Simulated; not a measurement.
## Nudged elastic band run: B16CN16O

Input:

```yaml
crystal:
  lattice:
    - [10.04, 0.0, 0.0]
    - [-5.02, 8.694895, 0.0]
    - [0.0, 0.0, 12.0]
  atoms:
    - { symbol: B, position: [-0.00495573, 0.00046891, 0.07905247] }
    - { symbol: "N", position: [0.16171081, 0.08378488, 0.07890449] }
    - { symbol: B, position: [-0.00494094, 0.25044443, 0.07900794] }
    - { symbol: "N", position: [0.16169734, 0.33378499, 0.07888851] }
    - { symbol: B, position: [-0.00497606, 0.50045371, 0.07900368] }
    - { symbol: "N", position: [0.16168249, 0.58378002, 0.07886489] }
    - { symbol: B, position: [-0.00499946, 0.75045762, 0.07900818] }
    - { symbol: "N", position: [0.16168381, 0.83378239, 0.07878048] }
    - { symbol: B, position: [0.24493277, 0.00043975, 0.07851077] }
    - { symbol: "N", position: [0.41169221, 0.08370827, 0.07795976] }
    - { symbol: B, position: [0.24507529, 0.25047454, 0.0787869] }
    - { symbol: "N", position: [0.41168264, 0.33381194, 0.07824236] }
    - { symbol: B, position: [0.2450398, 0.50042779, 0.07883796] }
    - { symbol: "N", position: [0.41170231, 0.58378434, 0.07878204] }
    - { symbol: B, position: [0.24499818, 0.75042433, 0.07865838] }
    - { symbol: "N", position: [0.41169461, 0.83376307, 0.07841789] }
    - { symbol: B, position: [0.49502364, 0.0003413, 0.07809289] }
    - { symbol: "N", position: [0.66165901, 0.08378516, 0.07869704] }
    - { symbol: B, position: [0.49491169, 0.25054161, 0.07878622] }
    - { symbol: "N", position: [0.66166675, 0.33374713, 0.07908702] }
    - { symbol: B, position: [0.49500471, 0.50040596, 0.07881133] }
    - { symbol: "N", position: [0.66170262, 0.58379217, 0.07906292] }
    - { symbol: B, position: [0.49505024, 0.75041091, 0.07875189] }
    - { symbol: "N", position: [0.6617041, 0.83379209, 0.07888707] }
    - { symbol: B, position: [0.74506684, 0.00043452, 0.07895346] }
    - { symbol: "N", position: [0.91169562, 0.08378854, 0.0790349] }
    - { symbol: B, position: [0.74506371, 0.25044523, 0.07883461] }
    - { symbol: "N", position: [0.91168454, 0.33377635, 0.07900092] }
    - { symbol: B, position: [0.74500478, 0.50050218, 0.07918358] }
    - { symbol: "N", position: [0.91167104, 0.58377788, 0.07911692] }
    - { symbol: B, position: [0.74503978, 0.75046054, 0.0790463] }
    - { symbol: "N", position: [0.91170177, 0.8337913, 0.07904395] }
    - { symbol: C, position: [0.51241805, 0.20022365, 0.31408502] }
    - { symbol: O, position: [0.55859182, 0.1239185, 0.34214958] }
basis:
  ecutwfc: 420.0
kpoints:
  mp_grid: { grid: [1, 1, 1] }
hamiltonian:
  xc: lda
scf:
  occupations: { method: fermi_dirac, width: 0.05 }
  lower_state_search: "off"
neb:
  images: 5
  f_tol: 0.05
  initial_path: idpp
  max_iterations: 80
  spring: 2.0
  final_atoms:
    - { symbol: B, position: [-0.00499946, 0.00045762, 0.07900818] }
    - { symbol: "N", position: [0.16168381, 0.08378239, 0.07878048] }
    - { symbol: B, position: [-0.00495573, 0.25046891, 0.07905247] }
    - { symbol: "N", position: [0.16171081, 0.33378488, 0.07890449] }
    - { symbol: B, position: [-0.00494094, 0.50044443, 0.07900794] }
    - { symbol: "N", position: [0.16169734, 0.58378499, 0.07888851] }
    - { symbol: B, position: [-0.00497606, 0.75045371, 0.07900368] }
    - { symbol: "N", position: [0.16168249, 0.83378002, 0.07886489] }
    - { symbol: B, position: [0.24499818, 0.00042433, 0.07865838] }
    - { symbol: "N", position: [0.41169461, 0.08376307, 0.07841789] }
    - { symbol: B, position: [0.24493277, 0.25043975, 0.07851077] }
    - { symbol: "N", position: [0.41169221, 0.33370827, 0.07795976] }
    - { symbol: B, position: [0.24507529, 0.50047454, 0.0787869] }
    - { symbol: "N", position: [0.41168264, 0.58381194, 0.07824236] }
    - { symbol: B, position: [0.2450398, 0.75042779, 0.07883796] }
    - { symbol: "N", position: [0.41170231, 0.83378434, 0.07878204] }
    - { symbol: B, position: [0.49505024, 0.00041091, 0.07875189] }
    - { symbol: "N", position: [0.6617041, 0.08379209, 0.07888707] }
    - { symbol: B, position: [0.49502364, 0.2503413, 0.07809289] }
    - { symbol: "N", position: [0.66165901, 0.33378516, 0.07869704] }
    - { symbol: B, position: [0.49491169, 0.50054161, 0.07878622] }
    - { symbol: "N", position: [0.66166675, 0.58374713, 0.07908702] }
    - { symbol: B, position: [0.49500471, 0.75040596, 0.07881133] }
    - { symbol: "N", position: [0.66170262, 0.83379217, 0.07906292] }
    - { symbol: B, position: [0.74503978, 0.00046054, 0.0790463] }
    - { symbol: "N", position: [0.91170177, 0.0837913, 0.07904395] }
    - { symbol: B, position: [0.74506684, 0.25043452, 0.07895346] }
    - { symbol: "N", position: [0.91169562, 0.33378854, 0.0790349] }
    - { symbol: B, position: [0.74506371, 0.50044523, 0.07883461] }
    - { symbol: "N", position: [0.91168454, 0.58377635, 0.07900092] }
    - { symbol: B, position: [0.74500478, 0.75050218, 0.07918358] }
    - { symbol: "N", position: [0.91167104, 0.83377788, 0.07911692] }
    - { symbol: C, position: [0.51241805, 0.45022365, 0.31408502] }
    - { symbol: O, position: [0.55859182, 0.3739185, 0.34214958] }
  order_check: true
```

Run as:

```bash
$ dft run input.yaml --threads 2 --pin off --max-ram 5120MiB --backend cpu --events-out ev --progress --plain --runs-dir out
```

Output, in part (warnings, iteration lines):

```
NEB end point (image 0): max|allowed force component| = 1.894e-2 eV/Å (the criterion of neb.relax_end_points is 1.000e-2)
NEB iter   1: max|band force component| = 3.248e0 eV/Å  barrier→ = 0.1059 eV  barrier← = 0.1059 eV  Δτ_max = 0.1962 Å  (56 SCF iters)
NEB iter   2: max|band force component| = 2.587e-1 eV/Å  barrier→ = 0.0162 eV  barrier← = 0.0162 eV  CI = image 4  Δτ_max = 0.2000 Å  (39 SCF iters)
NEB iter   3: max|band force component| = 3.457e-1 eV/Å  barrier→ = 0.0138 eV  barrier← = 0.0138 eV  CI = image 4  Δτ_max = 0.0811 Å  (39 SCF iters)
NEB iter   4: max|band force component| = 3.196e-1 eV/Å  barrier→ = 0.0120 eV  barrier← = 0.0120 eV  CI = image 4  Δτ_max = 0.0942 Å  (34 SCF iters)
NEB iter   5: max|band force component| = 1.623e-1 eV/Å  barrier→ = 0.0123 eV  barrier← = 0.0123 eV  CI = image 4  Δτ_max = 0.0832 Å  (34 SCF iters)
NEB iter   6: max|band force component| = 5.827e-2 eV/Å  barrier→ = 0.0117 eV  barrier← = 0.0117 eV  CI = image 4  Δτ_max = 0.0578 Å  (33 SCF iters)
NEB iter   7: max|band force component| = 5.149e-2 eV/Å  barrier→ = 0.0114 eV  barrier← = 0.0114 eV  CI = image 4  Δτ_max = 0.0745 Å  (33 SCF iters)
NEB iter   8: max|band force component| = 1.597e-2 eV/Å  barrier→ = 0.0111 eV  barrier← = 0.0111 eV  CI = image 4  CI's point: of a kind that is not told: the force calls were inconclusive, a negative curvature could not be distinguished from the path's own, the only one lies far off the path, or fixed occupations may fill a level only in part  Δτ_max = 0.0000 Å  (357 SCF iters)
```

The run converged. By the program's own check the climbing image is of a kind that is not told: the force calls were inconclusive, a negative curvature could not be distinguished from the path's own, the only one lies far off the path, or fixed occupations may fill a level only in part (lowest curvatures found: -0.33 and 0.34 eV/Å²). Limits of this set-up: coarse k mesh, slab without dipole correction, no dispersion correction for a molecule that may bind weakly, a typed lattice constant that wasn't relaxed here.

Final band:

```tsv
image	path coordinate (Å)	energy (eV)
0	0.00	0.000
1	0.76	0.004
2	1.51	0.008
3	2.27	0.005
4	3.02	0.011
5	3.49	0.006
6	3.95	0.000
```

Run time: 5 min on 2 threads of Arm Neoverse V2, on a shared host, peak memory 1.4 GiB.
